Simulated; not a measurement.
Consider the ligand exchange at the Sb–C bond: `[CH3][SbH][C](C)=O` + H₂S → `[CH3][SbH][SH]` + `CC=O`.

Isolated molecules relaxed with PBE0-D4/def2-TZVP; ΔE leaves out vibrations. CCSD(T)/CBS adds triple-zeta CCSD(T) − MP2 to the extrapolated MP2 energy (def2 sets, frozen cores). This one scheme is used for every species. Functionals use def2-TZVPP. Elements past krypton have def2 core potentials. For Sb outer-core shells are correlated without core-valence functions, which leaves a few kJ/mol of doubt a bond. Each species was taken in one conformer, which may not be the lowest.

`[CH3][SbH][C](C)=O`:

Z-matrix (Å, degrees):
```
C
Sb 1 2.148
H 1 1.089 2 110.2
H 1 1.091 2 107.4 3 120.5
H 1 1.089 2 109.4 3 -120.4
C 2 2.239 1 92.3 3 -123.3
H 2 1.712 1 95.6 3 -33.4
O 6 1.198 2 120.3 1 -15.2
C 6 1.501 2 116.5 1 166.6
H 9 1.091 6 110.8 2 -176.7
H 9 1.093 6 109.8 2 -54.5
H 9 1.094 6 108.9 2 62.3
```

H₂S:

```xyz
3

S    -0.340    0.258    0.449
H     0.521    0.741   -0.459
H    -0.181   -0.999    0.010
```

`[CH3][SbH][SH]`:

Cartesian coordinates in Å:
```
C -0.084 0.759 -0.873
Sb 0.677 -1.189 -0.350
S 1.062 -0.747 2.008
H 0.740 1.471 -0.845
H -0.861 1.068 -0.176
H -0.493 0.719 -1.884
H -0.890 -1.852 -0.139
H -0.151 -0.229 2.258
```

`CC=O`:

Z-matrix (Å, degrees):
```
C
C 1 1.494
H 1 1.089 2 111.0
H 1 1.095 2 109.4 3 121.8
H 1 1.095 2 109.4 3 -121.8
O 2 1.200 1 124.8 3 -0.1
H 2 1.113 1 115.0 3 179.9
```

| level | ΔE (kJ/mol) |
| --- | --- |
| ωB97X-V | -63.8 |
| PBE | -57.7 |
| MP2/def2-QZVPP | -60.2 |
| CCSD/CBS(def2) | -64.9 |

**Question.** What does CCSD(T)/CBS give? (Best estimate.)

**Answer.** The calculation gave: -59.8 kJ/mol. The listed levels differ from it by -4.0, 2.1, -0.4, -5.1 kJ/mol.

Largest T1 diagnostic among the species: 0.015.

From PBE to PBE0 (25 % exact exchange), in def2-TZVPP and without D4, ΔE moves by −7.3 kJ/mol. The D4 term adds +4.6 kJ/mol with B3LYP and +2.7 kJ/mol with PBE0; it sums over pairs of atoms, weighted by their polarisabilities, and B3LYP, whose exchange is more repulsive, gets the larger term. In def2-TZVPP, CCSD(T) changes the Hartree–Fock value by +29.6 kJ/mol (the triples alone add +5.1 kJ/mol) and MP2 changes it by +27.5 kJ/mol.

B3LYP here is the variant with VWN-RPA as its local correlation; programs differ in this.

CCSD(T)/CBS has its own doubt, a few kJ/mol and more with outer-core shells, so smaller differences from it don't rank the levels.

Wall-clock times of runs on species here (3 to 12 atoms): PBE0-D4/def2-TZVPP single point (4 runs), 0.25 to 5.5 s each on 2 to 4 threads; wB97X-V/def2-TZVPP single point (4 runs), 0.45 to 12 s each on 2 to 4 threads; CCSD(T)/def2-QZVPP single point, 8 s on 2 threads; PBE0-D4/def2-TZVP vibrational analysis (3 runs), 2.9 s to 2.2 min each on 2 to 4 threads; MP2/def2-QZVPP single point (2 runs), 21 to 56 s each on 2 to 4 threads; CCSD(T)/def2-TZVPP single point (4 runs), 0.3 s to 7.9 min each on 2 to 4 threads. The processor was Arm Neoverse V1 (where recorded). Some hosts were shared, and the program was a development build.
